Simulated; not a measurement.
Species: Tm2+. Configuration: [Kr] 4d10 4f13 5s2 5p5.5 5f0.5 (fractional occupations, a model configuration). All-electron calculation, scalar-relativistic Kohn-Sham, r2SCAN, spin-unpolarised, spherical densities, finite nucleus; meta-GGA in the generalised Kohn-Sham scheme; Fermi nuclear charge, rms radius 5.2256 fm. Program: a radial shooting solver on a logarithmic mesh with Libxc functionals.

X-ray form factor f0, the Fourier transform of the density (f0(0) = 67):

| sin(theta)/lambda (1/angstrom) | f0 (electrons) |
|---|---|
| 0.05 | 66.060 |
| 0.1 | 64.078 |
| 0.15 | 61.432 |
| 0.2 | 58.227 |
| 0.25 | 54.773 |
| 0.3 | 51.325 |
| 0.4 | 44.989 |
| 0.5 | 39.644 |
| 0.6 | 35.163 |
| 0.8 | 28.088 |
| 1 | 22.994 |
| 1.25 | 18.847 |
| 1.5 | 16.281 |
| 2 | 12.797 |

Time and hardware: the run behind this needed 0.11 s (wall time) on one thread (processor not recorded).
